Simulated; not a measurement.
Task: Valence configurations of Sg+ (all share [Rn]). Method: scalar-relativistic Kohn-Sham, r2SCAN, spin-polarised, spherical densities, finite nucleus; open shells are filled with parallel spins first (spin-orbit coupling, left out, can overturn this in heavy ions); meta-GGA in the generalised Kohn-Sham scheme; Fermi nuclear charge, rms radius 5.97 fm (estimated from 0.836 A^(1/3) + 0.57 fm); computed with a radial shooting solver on a logarithmic mesh with Libxc functionals. Order these by energy: 5f14 6d3 7s2; 5f14 6d3 7p2; 5f14 6d2 7s2 7p1; 5f14 6d4 7p1; 5f12 6d5 7s2; 5f14 6d3 7s1.5 7p0.5; 5f13.5 6d3.5 7s2; 5f14 6d1 7s2 7p2; 5f12 6d5 7s1.5 7p0.5; 5f14 6d4 7s1.

Result: From the lowest, in eV above it: 5f14 6d4 7s1 0.000; 5f14 6d3 7s2 0.518; 5f14 6d3 7s1.5 7p0.5 3.504; 5f14 6d2 7s2 7p1 6.904; 5f14 6d4 7p1 8.092; 5f14 6d1 7s2 7p2 14.014; 5f13.5 6d3.5 7s2 14.196; 5f14 6d3 7p2 14.233; 5f12 6d5 7s2 60.459; 5f12 6d5 7s1.5 7p0.5 63.426. NIST lists [Rn] 5f14 6d3 7s2 as the ground configuration; this level of theory puts 5f14 6d4 7s1 lower, by 0.518 eV. The energies are those of spherical high-spin densities, not of single terms.

Run times: 10 timed runs behind this took 0.42 to 0.47 s of wall time each (median 0.44 s), on one thread (processor not recorded).
